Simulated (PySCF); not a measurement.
Here is a job for PySCF.
```python
from pyscf import gto, scf

mol = gto.Mole()
mol.atom = '''
    P     0.00000000    0.00000000   -2.56072874
    P     0.00000000    0.00000000    0.98489567
'''
mol.basis = '6-31g*'
mol.charge = 1
mol.spin = 1
mol.verbose = 4
mol.build()

mf = scf.UHF(mol)
mf.kernel()
mo_i, mo_e, stable_i, stable_e = mf.stability(internal=True, external=True, return_status=True, nroots=6, tol=1e-6)
print('internally stable:', stable_i, ' externally stable:', stable_e)
if not stable_i:
    umf = mf.copy()
    umf.scf_summary = {}
    umf.kernel(umf.make_rdm1(mo_i, mf.mo_occ))
mf.analyze()
```

Task: What is the computed number of basis functions (HF/6-31G* (PySCF))?

Result: 36

Task: What HOMO energy does HF/6-31G* give?

Result: -13.11 eV

Task: What nuclear repulsion energy does HF/6-31G* give?

Result: 33.5808 Eh

Task: What <S^2> does HF/6-31G* give?

Result: 0.753

The HOMO energy and <S^2> belong to the first SCF solution (-680.767 Eh), which isn't the lowest at this stretched bond. It is internally unstable, and following the instability leads to a UHF state at -681.020 Eh with <S^2> = 2.64.
